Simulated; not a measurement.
A made-up structure of C2H4BF, singlet:

| atom | x (Å) | y (Å) | z (Å) |
| --- | --- | --- | --- |
| B1 | -0.6068 | 1.3011 | -0.2348 |
| C2 | 0.3717 | 0.1157 | 0.5004 |
| C3 | 0.3394 | -1.2615 | -0.0771 |
| F4 | 1.1382 | -2.3899 | 0.4603 |
| H5 | -1.3600 | 0.9579 | -1.2914 |
| H6 | -0.6415 | 2.5613 | 0.2149 |
| H7 | 1.0931 | 0.3121 | 1.4605 |
| H8 | -0.3342 | -1.5967 | -1.0329 |

It is relaxed with PBE-D4/def2-SVP and then PBE0-D4/def2-TZVP. Atoms count as bonded within 1.22 times the sum of their covalent radii (H–H: 0.88 Å). The end point is not checked to be a true minimum.

Question: Does its bonding change? (A judgement: the text doesn't fix the answer.)

Answer: By the calculation: No: no bond forms or breaks.

Where it ends: The first stage lowers the energy by 1.80 eV in 6 steps. It ends as C₂H₄BF ([BH2][CH][CH][F]):
B1  (-0.542, 1.162, -0.210)
C2  (0.332, 0.103, 0.447)
C3  (0.303, -1.126, -0.069)
F4  (1.016, -2.134, 0.411)
H5  (-1.214, 0.855, -1.153)
H6  (-0.572, 2.287, 0.192)
H7  (0.976, 0.278, 1.304)
H8  (-0.298, -1.426, -0.922)
(Å)

Labels in which every atom is bracketed show which atoms are joined, not bond orders.

For scale, one of the runs: PBE0-D4/def2-TZVP relaxation, 148 basis functions, launched by `dft run in.yaml --threads 2 --pin off --events-out ev --progress --plain --max-ram 4352MiB`. Hardware: 2 CPU threads of an Arm Neoverse V1, shared host. Wall time about 17 s.
